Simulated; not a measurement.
The numbers below are computed, except where a source is named.
All-electron atom: Bk89+ in [He] 2s2 2p4.

Code: a radial shooting solver on a logarithmic mesh with Libxc functionals. Model: Dirac Kohn-Sham, relativistic LDA (MacDonald-Vosko exchange, VWN5 correlation), spin-unpolarised, spherical densities, finite nucleus; open shells fill j = l - 1/2 first; Fermi nuclear charge, rms radius 5.82 fm (estimated from 0.836 A^(1/3) + 0.57 fm).

Energy parts (hartree):
| part | energy |
|---|---|
| total | -18418.1965 |
| kinetic | 25341.9266 |
| electron-nucleus | -44488.6529 |
| Hartree | 824.6288 |
| exchange-correlation | -96.0990 |

Orbitals (lengths in bohr, moments of r in powers of bohr; r(90%) holds 90 % of the orbital's charge):
1s1/2: occ. 2; eigenvalue (hartree) -5198.121; <r> 0.01265; r(90%) 0.0236; small-component weight 1.43e-01
2s1/2: occ. 2; eigenvalue (hartree) -1278.204; <r> 0.05122; r(90%) 0.0812; small-component weight 3.54e-02
2p1/2: occ. 2; eigenvalue (hartree) -1258.141; <r> 0.04099; r(90%) 0.0697; small-component weight 3.54e-02
2p3/2: occ. 2; eigenvalue (hartree) -1067.865; <r> 0.05130; r(90%) 0.0831; small-component weight 2.98e-02

The highest occupied level is 2p3/2 at -29058 eV. For comparison, the ionisation energy in NIST's Atomic Spectra Database is 29300 eV (theoretical). In exact Kohn-Sham theory the highest level is minus the ionisation energy, but local and semilocal functionals leave it too shallow, through self-interaction and a potential that decays too fast; potentials with the right tail come closer. Summed over all electrons, <r^2> = 0.01747 bohr^2, which gives a Langevin (diamagnetic) susceptibility term of -0.0138 x 10^-6 cm^3/mol. The electron density at the nucleus is 8.86e+06 e/bohr^3.

Beside tabulated values, note that spin-unpolarised runs miss the spin-polarisation part of the exchange energy of open shells.

Timing: the run behind this took 0.03 s of wall time on one thread (processor not recorded).
